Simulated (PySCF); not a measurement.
Cf (californium, neutral) across methods

[Rn] 5f10 7s2, one real determinant. Computed with PySCF 2.14 in cc-pVDZ-X2C, with scalar relativity by spin-free X2C-1e.

```csv
method,E (hartree),mean ε 5f β (eV),mean ε 7s α (eV),mean ε 7s β (eV),Σ⟨r²⟩ (bohr²),⟨S²⟩
PBE0,-32944.85,-4.871,-4.546,-4.365,91.51,6.005
LDA,-32926.89,-3.027,-4.227,-4.035,90.04,6.004
r2SCAN,-32944.65,-3.365,-4.103,-3.891,91.90,6.006
UHF,-32935.42284,-9.599,-5.425,-5.271,95.75,6.008
```

Estimate the same row for PBE.

E (hartree) = -32945.93; mean ε 5f β (eV) = -3.035; mean ε 7s α (eV) = -4.029; mean ε 7s β (eV) = -3.832; Σ⟨r²⟩ (bohr²) = 91.01; ⟨S²⟩ = 6.004.

⟨L²⟩ = 34.01 against 42 for a pure I term, so this real determinant mixes terms. Spin-orbit coupling, absent here, splits the open shell strongly.
